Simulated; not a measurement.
Reactions of `N=[C](S)[GeH3]`.

Computed with an electronic-structure code on PBE0-D4/def2-TZVP structures; ΔE is electronic, products minus reactants. CCSD(T)/CBS adds triple-zeta CCSD(T) − MP2 to the extrapolated MP2 energy (def2 sets, frozen cores). This one scheme is used for every species. Elements past krypton have def2 core potentials. For Ge, Te outer-core shells are correlated without core-valence functions, which leaves a few kJ/mol of doubt a bond. Scalar relativity is left out up to krypton. One conformer a species, not always the lowest.

Order these by ΔE at CCSD(T)/CBS, lowest first. (Estimate.)
A. `N=[C](S)[GeH3]` + `C=C(N)OC` → `C=C(N)[O][GeH3]` + `CC(=N)S`
B. `N=[C](S)[GeH3]` → `[SH][GeH]1[CH2][NH]1`
C. `N=[C](S)[GeH3]` + H₂S → `N=C(S)S` + GeH₄
D. `N=[C](S)[GeH3]` + NH₃ → `N=[C](N)[GeH3]` + H₂S
E. `N=[C](S)[GeH3]` + H₂Te → `N=C(S)[TeH]` + GeH₄
F. `N=[C](S)[GeH3]` → `C[S][Ge][NH2]`
G. `N=[C](S)[GeH3]` + `NC(=O)S` → `O=C(S)[NH][GeH3]` + `N=CS`

F (-208.4 kJ/mol), A (-102.7 kJ/mol), G (-41.8 kJ/mol), B (-20.7 kJ/mol), D (-3.9 kJ/mol), E (+11.6 kJ/mol), C (+23.5 kJ/mol).

Largest T1 diagnostic: 0.015, for `NC(=O)S`.

Wall-clock times of runs on species here: PBE0-D4/def2-TZVP vibrational analysis (10 runs), 1.5 s to 3.6 min each. They ran on 2 to 4 threads of various AMD EPYC and Arm Neoverse processors (where recorded). Some shared hosts; development build.
